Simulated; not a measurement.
Q: The mean radii <r> (bohr) of the occupied orbitals of an atom or ion are listed with their occupations. Method: Dirac Kohn-Sham, PBE, spin-unpolarised, spherical densities, point nucleus; computed with a radial shooting solver on a logarithmic mesh with Libxc functionals.

| orbital | occ. | <r> |
|---|---|---|
| 1s1/2 | 2 | 0.01503 |
| 2s1/2 | 2 | 0.06217 |
| 2p1/2 | 2 | 0.05075 |
| 2p3/2 | 4 | 0.06003 |
| 3s1/2 | 2 | 0.1559 |
| 3p1/2 | 2 | 0.1463 |
| 3p3/2 | 4 | 0.1611 |
| 3d3/2 | 2 | 0.1381 |
| 3d5/2 | 3 | 0.1426 |

Name the element and its charge. Open shells, if any, are shared by 2j + 1.

A: Z = 86, radon, charge +63: Rn63+ in [Ar] 3d5. The 1s radius gives Z: for a bare nucleus <r> = (2 gamma + 1)/(2Z) with gamma = sqrt(1 - (Z/c)^2), 0.01487 bohr for Z = 86, and screening makes it slightly larger (0.01503 here). The occupations add up to 23, and the charge is Z minus that.

Run time: the run behind this took 0.1 s on one thread (processor not recorded).
